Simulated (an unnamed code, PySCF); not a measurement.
Gas-phase reaction (SMILES): CN(C)[Si](Cl)(Cl)Cl + [H][H] (H2) → Cl[SiH](Cl)Cl + CNC; hydrogen cleaves one Si-N bond, a model of a ligand-exchange step.

Geometries: B3LYP-D3(BJ)/def2-TZVP minima from the unnamed code, one conformer each, not searched for the lowest. Cores are frozen in the correlated levels unless marked. Spin-orbit coupling is left out. No relativistic terms. CBS(X,Y): correlation extrapolated as X^-3; Hartree-Fock from the larger set. [CCSD(T)-MP2]/basis is that difference in the basis named. Thermal terms are rigid-rotor harmonic-oscillator values from B3LYP-D3(BJ) frequencies (unnamed code or PySCF) at 298.15 K and 1 atm. 1 Eh = 627.5095 kcal/mol.

```json
[
 {"species": "CN(C)[Si](Cl)(Cl)Cl", "E, RI-MP2/CBS(aug-cc-pV(T+d)Z,aug-cc-pV(Q+d)Z)+[CCSD(T)-MP2]/aug-cc-pV(T+d)Z (unnamed code) (Eh)": "-1803.00613", "E, wB97X-V/def2-TZVPD (unnamed code) (Eh)": "-1804.67327", "H - E (Eh)": "0.09934"},
 {"species": "[H][H] (H2)", "E, RI-MP2/CBS(aug-cc-pV(T+d)Z,aug-cc-pV(Q+d)Z)+[CCSD(T)-MP2]/aug-cc-pV(T+d)Z (unnamed code) (Eh)": "-1.17524", "E, wB97X-V/def2-TZVPD (unnamed code) (Eh)": "-1.17238", "H - E (Eh)": "0.01336"},
 {"species": "Cl[SiH](Cl)Cl", "E, RI-MP2/CBS(aug-cc-pV(T+d)Z,aug-cc-pV(Q+d)Z)+[CCSD(T)-MP2]/aug-cc-pV(T+d)Z (unnamed code) (Eh)": "-1669.15862", "E, wB97X-V/def2-TZVPD (unnamed code) (Eh)": "-1670.65423", "H - E (Eh)": "0.02027"},
 {"species": "CNC", "E, RI-MP2/CBS(aug-cc-pV(T+d)Z,aug-cc-pV(Q+d)Z)+[CCSD(T)-MP2]/aug-cc-pV(T+d)Z (unnamed code) (Eh)": "-135.00124", "E, wB97X-V/def2-TZVPD (unnamed code) (Eh)": "-135.17194", "H - E (Eh)": "0.09743"}
]
```

### Question
Work out ΔE and ΔH at 298.15 K at the first level, then ΔH at the second.

### Answer

1. ΔE = [(-1669.15862) + (-135.00124)] - [(-1803.00613) + (-1.17524)] = 0.02151 Eh = 13.5 kcal/mol at RI-MP2/CBS(aug-cc-pV(T+d)Z,aug-cc-pV(Q+d)Z)+[CCSD(T)-MP2]/aug-cc-pV(T+d)Z.
2. The terms H - E add up to 0.00500 Eh, so ΔH = (0.02151 + (0.00500))×627.5095 = 16.6 kcal/mol.
3. At wB97X-V/def2-TZVPD the same steps give ΔE = 12.2 and ΔH = 15.4 kcal/mol, both lower than at the first level.
4. These values are not checked against measurement here, since the tables used lack a sound gas-phase enthalpy of formation for at least one species.
